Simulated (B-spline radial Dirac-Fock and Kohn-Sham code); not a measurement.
X-ray scattering factor of Hs⁷⁸⁺

System: hassium as Hs⁷⁸⁺, [Ar] 3d10 4s2 (predicted ground configuration).

The run's input, task.json:

```json
{"items": [{
  "Z": 108,
  "q": 78,
  "cfg": [[1, 0, 2], [2, 0, 2], [2, 1, 6], [3, 0, 2], [3, 1, 6], [3, 2, 10], [4, 0, 2]],
  "A": 269,
  "rrms": 5.9666,
  "do": ["scatter"],
  "s": [0.0, 0.05, 0.1, 0.15, 0.2, 0.25, 0.3, 0.35, 0.4, 0.45, 0.5, 0.6, 0.7, 0.8, 0.9, 1.0, 1.1, 1.2, 1.4, 1.6, 1.8, 2.0, 2.5, 3.0, 3.5, 4.0, 5.0, 6.0],
  "pz": [0, 0.1, 0.14, 0.21, 0.3, 0.44, 0.64, 0.93, 1.3, 1.9, 2.8, 4.1, 5.9, 8.6, 12.0, 18.0, 26.0, 38.0, 55.0, 80.0, 120.0],
  "hv_scatter": [1000, 2000, 10000, 17479.3, 20000, 30000, 500000, 1000000]
}]}
```

Run with: `python xray_run.py task.json out`

Level of theory: configuration-average Dirac-Fock orbitals; an atomic code on a B-spline grid. f₀ is the Fourier transform of the spherical electron density, S the Waller-Hartree incoherent function, and s = sin θ/λ.

| s (Å⁻¹) | f₀ | S |
| --- | --- | --- |
| 0 | 30.000 | 0.000 |
| 0.05 | 29.993 | 0.008 |
| 0.1 | 29.971 | 0.033 |
| 0.15 | 29.934 | 0.074 |
| 0.2 | 29.884 | 0.131 |
| 0.25 | 29.818 | 0.203 |
| 0.3 | 29.739 | 0.291 |
| 0.35 | 29.646 | 0.394 |
| 0.4 | 29.539 | 0.510 |
| 0.45 | 29.419 | 0.640 |
| 0.5 | 29.285 | 0.783 |
| 0.6 | 28.980 | 1.103 |
| 0.7 | 28.627 | 1.463 |
| 0.8 | 28.228 | 1.857 |
| 0.9 | 27.789 | 2.278 |
| 1 | 27.311 | 2.719 |
| 1.1 | 26.800 | 3.174 |
| 1.2 | 26.260 | 3.639 |
| 1.4 | 25.108 | 4.580 |
| 1.6 | 23.888 | 5.518 |
| 1.8 | 22.630 | 6.443 |
| 2 | 21.360 | 7.349 |
| 2.5 | 18.276 | 9.526 |
| 3 | 15.488 | 11.546 |
| 3.5 | 13.096 | 13.357 |
| 4 | 11.113 | 14.950 |
| 5 | 8.261 | 17.651 |
| 6 | 6.567 | 19.882 |

f₀ starts at the number of electrons, 30, and has fallen to half at s ≈ 3.10 Å⁻¹. The sum of ⟨r²⟩ over the electrons is 0.3962 bohr².

Values without a named source are computed, but for edge energies of neutral atoms, which are taken from tables.
